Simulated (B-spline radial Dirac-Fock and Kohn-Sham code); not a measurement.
Compton profile of Th¹⁷⁺

System: the Th¹⁷⁺ ion, configuration [Xe] 4f14 5d5.

These are calculated numbers from a radial finite-basis atomic code; the model is the impulse approximation on relativistic Hartree-Fock (Dirac-Fock) wave functions, averaged over the configuration. pz is in atomic units of momentum; subshell profiles are per electron, for a selection of subshells; open shells are spread over both j values by their weights.

| pz | J total | J 2p1/2 | J 5d3/2 | J 5d5/2 |
| --- | --- | --- | --- | --- |
| 0 | 4.918 | 0.0133 | 0.134 | 0.137 |
| 0.3 | 4.903 | 0.0133 | 0.134 | 0.137 |
| 0.4 | 4.891 | 0.0133 | 0.134 | 0.137 |
| 0.5 | 4.876 | 0.0133 | 0.134 | 0.137 |
| 0.6 | 4.857 | 0.0133 | 0.134 | 0.137 |
| 0.8 | 4.807 | 0.0133 | 0.134 | 0.137 |
| 1 | 4.740 | 0.0133 | 0.134 | 0.137 |
| 1.2 | 4.657 | 0.0133 | 0.133 | 0.136 |
| 1.4 | 4.557 | 0.0133 | 0.132 | 0.135 |
| 1.6 | 4.440 | 0.0133 | 0.130 | 0.132 |
| 1.8 | 4.308 | 0.0133 | 0.127 | 0.129 |
| 2 | 4.163 | 0.0133 | 0.122 | 0.124 |
| 2.5 | 3.767 | 0.0133 | 0.105 | 0.105 |
| 3 | 3.373 | 0.0133 | 0.0816 | 0.0801 |
| 4 | 2.753 | 0.0133 | 0.0368 | 0.0344 |
| 5 | 2.357 | 0.0132 | 0.0135 | 0.0125 |
| 7 | 1.749 | 0.0132 | 0.00688 | 0.00713 |
| 10 | 1.045 | 0.0130 | 0.00403 | 0.00378 |
| 15 | 0.5185 | 0.0124 | 0.000586 | 0.000564 |
| 20 | 0.2956 | 0.0112 | 0.000463 | 0.000479 |
| 30 | 0.1183 | 0.00782 | 0.000208 | 0.000192 |
| 40 | 0.05673 | 0.00475 | 5.69e-05 | 4.82e-05 |
| 60 | 0.01860 | 0.00152 | 4.73e-06 | 3.47e-06 |
| 100 | 0.004328 | 0.000196 | < 1e-6 | < 1e-6 |

J(0) = 4.918. The 5p3/2 subshell gives the largest part, 14 %.

Mean momentum ⟨p⟩ by subshell (a.u.): 1s1/2 107, 2s1/2 38.0, 2p1/2 49.4, 2p3/2 40.3, 3s1/2 18.9, 3p1/2 22.5, 3p3/2 19.8, 3d3/2 23.8, 3d5/2 22.9, 4s1/2 10.1, 4p1/2 11.4, 4p3/2 10.2, 4d3/2 11.5, 4d5/2 11.1, 4f5/2 12.1, 4f7/2 12.0, 5s1/2 5.16, 5p1/2 5.59, 5p3/2 5.14, 5d3/2 5.42, 5d5/2 5.29.
